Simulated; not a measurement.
Input file for C2H7N2, SMILES [NH]CCN, multiplicity 2, PBE-D3(BJ)/def2-SVP.

Input:
```yaml
crystal:
  periodic: [false, false, false]
  atoms:
    - {symbol: N, position_ang: [1.91268403, -0.06955010, -0.45114351]}
    - {symbol: C, position_ang: [0.72263255, -0.18685741, 0.32694061]}
    - {symbol: C, position_ang: [-0.57911515, 0.19969096, -0.37010337]}
    - {symbol: N, position_ang: [-1.70696026, 0.00046801, 0.51538994]}
    - {symbol: H, position_ang: [1.67076075, -0.36710487, -1.40902695]}
    - {symbol: H, position_ang: [0.83898129, 0.39325029, 1.26176335]}
    - {symbol: H, position_ang: [0.61924951, -1.24466774, 0.65702852]}
    - {symbol: H, position_ang: [-0.70653701, -0.45418277, -1.25133986]}
    - {symbol: H, position_ang: [-0.47159994, 1.23351883, -0.76471990]}
    - {symbol: H, position_ang: [-1.67033257, 0.66484166, 1.28690688]}
    - {symbol: H, position_ang: [-2.58169278, 0.18091784, 0.02863959]}
basis:
  gaussian:
    orbitals: def2-SVP
hamiltonian:
  xc: pbe
  dispersion: d3bj
magnetization: {spin_polarized: true, initial_magnetization: 1}
relax: {f_tol: 0.002, max_steps: 200}
```

It prints:

```
WARN dft: RAYON_NUM_THREADS=2 ignored (pool sized by the plan → 2); use --threads N
Functional definition: PBE
integrals: 0.03 GiB planned
1066 factors; their error is unknown
mean field: 0.29 GiB planned
mean field evaluation 1: about -5145.4450 eV, gradient 4.6e1 eV
mean field evaluation 2: about -5128.4099 eV, gradient 7.4e1 eV
mean field evaluation 4: about -5155.4420 eV, gradient 4.4e0 eV
mean field evaluation 8: about -5155.5265 eV, gradient 1.1e-1 eV
mean field evaluation 16: about -5155.4630 eV, gradient 3.1e-4 eV
mean field -5155.46301443 eV, -189.4597712819 hartree, gradient 1.7e-5 eV, S^2 0.752556; 1 other end points of the search recorded, 0 dependent functions left out
the calculation of the forces begins
reference -5155.46304516 eV, -189.4597724112 hartree; 17, 16 occupied and 74, 75 virtual orbitals, 1066 factors
relax step   1: F+E_penalty+E_count = -5155.64768764 eV  Δ(F+E_penalty+E_count) = +0.000e0 eV  max|allowed force component| = 4.418e-1 eV/Å  Δτ_max = 0.0000 Å  (49 SCF iters, accepted)
these checks for a lower state are left out or cut short: starts, cluster_reference, orbital_swaps, neighbouring_geometries, increment
integrals: 0.03 GiB planned
1066 factors; their error is unknown
mean field: 0.29 GiB planned
mean field -5155.48109138 eV, -189.4604355976 hartree, gradient 1.8e-5 eV, S^2 0.752606; 0 other end points of the search recorded, 0 dependent functions left out
the calculation of the forces begins
reference -5155.48112216 eV, -189.4604367286 hartree; 17, 16 occupied and 74, 75 virtual orbitals, 1066 factors
relax step   2: F+E_penalty+E_count = -5155.66504271 eV  Δ(F+E_penalty+E_count) = -1.736e-2 eV  max|allowed force component| = 1.893e-1 eV/Å  Δτ_max = 0.0151 Å  (31 SCF iters, accepted)
these checks for a lower state are left out or cut short: starts, cluster_reference, orbital_swaps, neighbouring_geometries, increment
integrals: 0.03 GiB planned
1066 factors; their error is unknown
mean field: 0.29 GiB planned
mean field evaluation 32: about -5155.5459 eV, gradient 5.9e-1 eV
mean field -5155.48382006 eV, -189.4605358749 hartree, gradient 1.9e-5 eV, S^2 0.752633; 0 other end points of the search recorded, 0 dependent functions left out
the calculation of the forces begins
reference -5155.48385086 eV, -189.4605370065 hartree; 17, 16 occupied and 74, 75 virtual orbitals, 1066 factors
relax step   3: F+E_penalty+E_count = -5155.66758570 eV  Δ(F+E_penalty+E_count) = -2.543e-3 eV  max|allowed force component| = 3.980e-2 eV/Å  Δτ_max = 0.0096 Å  (32 SCF iters, accepted)
these checks for a lower state are left out or cut short: starts, cluster_reference, orbital_swaps, neighbouring_geometries, increment
integrals: 0.03 GiB planned
1066 factors; their error is unknown
mean field: 0.29 GiB planned
mean field -5155.48409005 eV, -189.4605457968 hartree, gradient 1.7e-5 eV, S^2 0.752635; 0 other end points of the search recorded, 0 dependent functions left out
the calculation of the forces begins
reference -5155.48412084 eV, -189.4605469284 hartree; 17, 16 occupied and 74, 75 virtual orbitals, 1066 factors
relax step   4: F+E_penalty+E_count = -5155.66781520 eV  Δ(F+E_penalty+E_count) = -2.295e-4 eV  max|allowed force component| = 2.116e-2 eV/Å  Δτ_max = 0.0040 Å  (33 SCF iters, accepted)
these checks for a lower state are left out or cut short: starts, cluster_reference, orbital_swaps, neighbouring_geometries, increment
integrals: 0.03 GiB planned
1066 factors; their error is unknown
mean field: 0.29 GiB planned
mean field -5155.48419401 eV, -189.4605496171 hartree, gradient 1.5e-5 eV, S^2 0.752635; 0 other end points of the search recorded, 0 dependent functions left out
the calculation of the forces begins
reference -5155.48422481 eV, -189.4605507489 hartree; 17, 16 occupied and 74, 75 virtual orbitals, 1066 factors
relax step   5: F+E_penalty+E_count = -5155.66795183 eV  Δ(F+E_penalty+E_count) = -1.366e-4 eV  max|allowed force component| = 1.107e-2 eV/Å  Δτ_max = 0.0059 Å  (31 SCF iters, accepted)
these checks for a lower state are left out or cut short: starts, cluster_reference, orbital_swaps, neighbouring_geometries, increment
integrals: 0.03 GiB planned
1066 factors; their error is unknown
mean field: 0.29 GiB planned
mean field -5155.48420106 eV, -189.4605498763 hartree, gradient 1.9e-5 eV, S^2 0.752638; 0 other end points of the search recorded, 0 dependent functions left out
the calculation of the forces begins
reference -5155.48423189 eV, -189.4605510091 hartree; 17, 16 occupied and 74, 75 virtual orbitals, 1066 factors
relax step   6: F+E_penalty+E_count = -5155.66797648 eV  Δ(F+E_penalty+E_count) = -2.466e-5 eV  max|allowed force component| = 2.304e-2 eV/Å  Δτ_max = 0.0117 Å  (31 SCF iters, accepted)
these checks for a lower state are left out or cut short: starts, cluster_reference, orbital_swaps, neighbouring_geometries, increment
integrals: 0.03 GiB planned
1066 factors; their error is unknown
mean field: 0.29 GiB planned
mean field evaluation 64: about -5155.4842 eV, gradient 9.2e-6 eV
mean field -5155.48422534 eV, -189.4605507687 hartree, gradient 9.2e-6 eV, S^2 0.752637; 0 other end points of the search recorded, 0 dependent functions left out
the calculation of the forces begins
reference -5155.48425617 eV, -189.4605519014 hartree; 17, 16 occupied and 74, 75 virtual orbitals, 1066 factors
relax step   7: F+E_penalty+E_count = -5155.66801214 eV  Δ(F+E_penalty+E_count) = -3.566e-5 eV  max|allowed force component| = 2.156e-3 eV/Å  Δτ_max = 0.0030 Å  (25 SCF iters, accepted)
these checks for a lower state are left out or cut short: starts, cluster_reference, orbital_swaps, neighbouring_geometries, increment
integrals: 0.03 GiB planned
1066 factors; their error is unknown
mean field: 0.29 GiB planned
mean field -5155.48423568 eV, -189.4605511485 hartree, gradient 2.1e-5 eV, S^2 0.752637; 0 other end points of the search recorded, 0 dependent functions left out
the calculation of the forces begins
reference -5155.48426651 eV, -189.4605522814 hartree; 17, 16 occupied and 74, 75 virtual orbitals, 1066 factors
relax step   8: F+E_penalty+E_count = -5155.66801384 eV  Δ(F+E_penalty+E_count) = -1.697e-6 eV  max|allowed force component| = 1.743e-3 eV/Å  Δτ_max = 0.0009 Å  (24 SCF iters, accepted)
integrals: 0.03 GiB planned
1066 factors; their error is unknown
mean field: 0.29 GiB planned
mean field -5155.48423568 eV, -189.4605511485 hartree, gradient 2.0e-5 eV, S^2 0.752637; 2 other end points of the search recorded, 0 dependent functions left out
the calculation of the forces begins
reference -5155.48426651 eV, -189.4605522814 hartree; 17, 16 occupied and 74, 75 virtual orbitals, 1066 factors
Total energy: -5155.66804466 eV, -189.4673060041 hartree
Atom 0 at     1.934429    -0.098522    -0.445112 Å, force     0.000034    -0.000149     0.000413 eV/Å
Atom 1 at     0.730878    -0.185583     0.324423 Å, force    -0.000626    -0.000724    -0.001743 eV/Å
Atom 2 at    -0.583102     0.197845    -0.374801 Å, force     0.000177     0.000769     0.001024 eV/Å
Atom 3 at    -1.718189    -0.014416     0.518615 Å, force     0.000079     0.000449     0.000494 eV/Å
Atom 4 at     1.671483    -0.339258    -1.426012 Å, force    -0.000089     0.000295     0.000167 eV/Å
Atom 5 at     0.852803     0.402811     1.265834 Å, force    -0.000306     0.000118    -0.000264 eV/Å
Atom 6 at     0.612647    -1.245868     0.681736 Å, force     0.000173    -0.000226     0.000095 eV/Å
Atom 7 at    -0.707340    -0.461371    -1.263300 Å, force     0.000751    -0.000351     0.000037 eV/Å
Atom 8 at    -0.474844     1.240446    -0.774085 Å, force    -0.000012     0.000025    -0.000376 eV/Å
Atom 9 at    -1.674456     0.659386     1.295410 Å, force    -0.000355     0.000089     0.000298 eV/Å
Atom 10 at    -2.596239     0.194854     0.027626 Å, force     0.000174    -0.000297    -0.000145 eV/Å
Dipole moment:    -0.457689     0.159414    -0.126478 e Å
```

Self-consistency was reached.

Cost: roughly 18 core-seconds.
